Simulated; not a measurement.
Reactions of C3H8F3HfN, SMILES `CC[N](C)[Hf]([F])([F])[F]`.

Calculated with an electronic-structure code (gas phase, PBE0-D4/def2-TZVP geometries, no zero-point term in ΔE). CCSD(T)/CBS is the MP2 limit (def2-TZVPP, def2-QZVPP) plus CCSD(T) − MP2 in def2-TZVPP, frozen cores. This one scheme is used for every species. Elements past krypton have def2 core potentials. For Br, Hf, I, In outer-core shells are correlated without core-valence functions, which leaves a few kJ/mol of doubt a bond. Scalar relativity is left out up to krypton. Each species was taken in one conformer, which may not be the lowest.

```csv
reaction,HF/CBS(def2) (kJ/mol)
`CC[N](C)[Hf]([F])([F])[F]` + `[OH][InH][Cl]` → `[OH][Hf]([F])([F])[F]` + `CC[N](C)[InH][Cl]`,-49
`CC[N](C)[Hf]([F])([F])[F]` + H₂S → `[F][Hf]([F])([F])[SH]` + `CCNC`,-39
`CC[N](C)[Hf]([F])([F])[F]` + `[NH2][Al]([Cl])[Cl]` → `[NH2][Hf]([F])([F])[F]` + `CC[N](C)[Al]([Cl])[Cl]`,7
`CC[N](C)[Hf]([F])([F])[F]` + `SS` → `CSS` + `C[N](C)[Hf]([F])([F])[F]`,2
`CC[N](C)[Hf]([F])([F])[F]` + `ClBBr` → `[F][Hf]([F])([F])[Br]` + `CCN(C)BCl`,-182
`CC[N](C)[Hf]([F])([F])[F]` + `F[Si](F)(F)S` → `CS[Si](F)(F)F` + `C[N](C)[Hf]([F])([F])[F]`,14
`CC[N](C)[Hf]([F])([F])[F]` + `N=C=O` → `O=C=[N][Hf]([F])([F])[F]` + `CCNC`,-101
`CC[N](C)[Hf]([F])([F])[F]` + `[Cl][InH][I]` → `[F][Hf]([F])([F])[I]` + `CC[N](C)[InH][Cl]`,64
`CC[N](C)[Hf]([F])([F])[F]` + `[F][InH][Cl]` → `[F][Hf]([F])([F])[F]` + `CC[N](C)[InH][Cl]`,-54
`CC[N](C)[Hf]([F])([F])[F]` + NH₃ → `[NH2][Hf]([F])([F])[F]` + `CCNC`,-17
```

Task: Give the CCSD(T)/CBS values in the same order. (Best estimate.)

Result: the program gave: -50, -19, 8, 3, -162, 17, -64, 50, -65, 6 kJ/mol.

Largest T1 diagnostic: 0.018, for `N=C=O`.

Wall-clock times of runs on species here (3 to 16 atoms): PBE0-D4/def2-TZVPP single point (25 runs), 0.25 to 20 s each on 2 to 4 threads, plus one NVIDIA H100 GPU for 5 of the runs; PBE0-D4/def2-TZVP vibrational analysis (22 runs), 2.9 s to 4.4 min each on 2 to 4 threads, plus one NVIDIA H100 GPU for 2 of the runs. They ran on various AMD EPYC, Arm Neoverse and Intel Xeon processors (where recorded). Some hosts and some GPUs were shared, so the times are rough. The program was a development build.
